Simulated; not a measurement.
Ni(dadMe)(CCH)2 (C₈H₁₀N₂Ni), 21 atoms. Hardware: 4 threads of AMD EPYC 9R45 on a shared host.

Correlated methods freeze 15 core orbitals; core or outer-core shells of Ni are correlated, in sets that lack core-valence functions.

(1) How many basis functions does each of these runs have, and roughly what does it cost? HF/STO-3G, charge 0 triplet, energy, from earlier orbitals; PBE0-D4/def2-TZVP, charge 1 doublet, energy, from earlier orbitals; MP2/def2-SVP, charge 0 triplet, energy, from earlier orbitals; MP2/def2-SVP, charge 0 singlet, energy, from earlier orbitals; PBE-D4/def2-TZVP, charge -1 doublet, energy, from earlier orbitals; PBE-D4/def2-TZVP, charge -1 doublet at the geometry of the charge 0 singlet, energy, from earlier orbitals; PBE0-D4/def2-SVP, charge 0 singlet, relaxation, 5 steps; B97M-V/def2-TZVP, charge 0 triplet, energy, from earlier orbitals; PBE-D4/def2-TZVP, charge 1 doublet at the geometry of the charge 0 singlet, energy, from earlier orbitals; PBE0-D4/def2-TZVP, charge -1 doublet, energy, from earlier orbitals; PBE-D4/def2-TZVP, charge 0 triplet, energy, from earlier orbitals; PBE0-D4/def2-TZVP, charge 0 singlet, energy and forces, from earlier orbitals.

## Answers

(1) Other jobs shared the machine, so times can vary by a factor of up to 3. A dash marks memory too small to be measured apart from the calling script's.

```json
{"run": "HF/STO-3G, charge 0 triplet, energy, from earlier orbitals", "functions": "78", "wall time": "2.9 s", "peak host memory (GiB)": "–"}
{"run": "MP2/def2-SVP, charge 0 singlet, energy, from earlier orbitals", "functions": "221", "wall time": "3.4 s", "peak host memory (GiB)": "–"}
{"run": "PBE-D4/def2-TZVP, charge -1 doublet at the geometry of the charge 0 singlet, energy, from earlier orbitals", "functions": "415", "wall time": "6 s", "peak host memory (GiB)": "1.1"}
{"run": "PBE-D4/def2-TZVP, charge -1 doublet, energy, from earlier orbitals", "functions": "415", "wall time": "6.5 s", "peak host memory (GiB)": "1.1"}
{"run": "MP2/def2-SVP, charge 0 triplet, energy, from earlier orbitals", "functions": "221", "wall time": "7.5 s", "peak host memory (GiB)": "1.1"}
{"run": "PBE-D4/def2-TZVP, charge 1 doublet at the geometry of the charge 0 singlet, energy, from earlier orbitals", "functions": "415", "wall time": "9 s", "peak host memory (GiB)": "1.2"}
{"run": "PBE-D4/def2-TZVP, charge 0 triplet, energy, from earlier orbitals", "functions": "415", "wall time": "10 s", "peak host memory (GiB)": "1.2"}
{"run": "PBE0-D4/def2-TZVP, charge 0 singlet, energy and forces, from earlier orbitals", "functions": "415", "wall time": "11 s", "peak host memory (GiB)": "2.5"}
{"run": "PBE0-D4/def2-SVP, charge 0 singlet, relaxation, 5 steps", "functions": "221", "wall time": "17 s", "peak host memory (GiB)": "–"}
{"run": "B97M-V/def2-TZVP, charge 0 triplet, energy, from earlier orbitals", "functions": "415", "wall time": "69 s", "peak host memory (GiB)": "3.5"}
{"run": "PBE0-D4/def2-TZVP, charge -1 doublet, energy, from earlier orbitals", "functions": "415", "wall time": "76 s", "peak host memory (GiB)": "2.9"}
{"run": "PBE0-D4/def2-TZVP, charge 1 doublet, energy, from earlier orbitals", "functions": "415", "wall time": "76 s", "peak host memory (GiB)": "2.8"}
```
